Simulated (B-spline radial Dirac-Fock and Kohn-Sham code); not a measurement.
**The Sc-like isoelectronic sequence (21 electrons), Z = 100 to 110**

Calculated with a radial B-spline solver, using Dirac-Fock energy differences between relaxed states, corrected for Breit and QED terms. Binding energies in eV, tabulated ground configurations ([Ar] 3d3 throughout). Correlation and solid-state effects are left out.

```
  ion        1s    2p1/2       3s    3p3/2  outermost level  NIST ionisation energy
Fm⁷⁹⁺  148846.4  33414.9  13202.9  11299.2     10687.7 (3d)             10860 ± 140
Md⁸⁰⁺  152599.5  34359.6  13569.6  11575.7     10949.8 (3d)             11130 ± 150
No⁸¹⁺  156430.3  35327.6  13944.2  11855.7     11215.1 (3d)             11410 ± 160
Lr⁸²⁺  160335.6  36319.4  14326.5  12139.5     11483.8 (3d)             11680 ± 170
Rf⁸³⁺         ?        ?        ?        ?                ?                       ?
Db⁸⁴⁺  168405.1  38378.8  15116.9  12718.0     12031.1 (3d)             12250 ± 200
Sg⁸⁵⁺  172569.5  39448.4  15525.3  13012.8     12309.8 (3d)             12540 ± 220
Bh⁸⁶⁺  176823.9  40546.0  15942.7  13311.3     12591.8 (3d)             12830 ± 240
Hs⁸⁷⁺  181174.4  41672.9  16369.6  13613.5     12877.1 (3d)             13130 ± 250
Mt⁸⁸⁺  185608.0  42830.0  16805.5  13919.5     13165.8 (3d)             13400 ± 300
Ds⁸⁹⁺  190143.4  44018.9  17251.5  14229.2     13457.9 (3d)             13700 ± 300
```

Question: Fill in the row of Rf⁸³⁺.

Answer: 1s 164328.0, 2p1/2 37336.2, 3s 14717.5, 3p3/2 12426.9, outermost 11755.8 (3d), NIST 11960 ± 190 eV.

NIST's values are for the lowest levels; a dash marks a value that is missing or belongs to another shell. Their kind here: theoretical. Where a p, d or f shell is open in either ion the computed value averages over both j values and all terms, while the table refers to the lowest levels; that difference holds spin-orbit splitting (largest in heavy or highly charged ions), term energies where several electrons share open shells, and correlation, and it can reach 10 % or more.
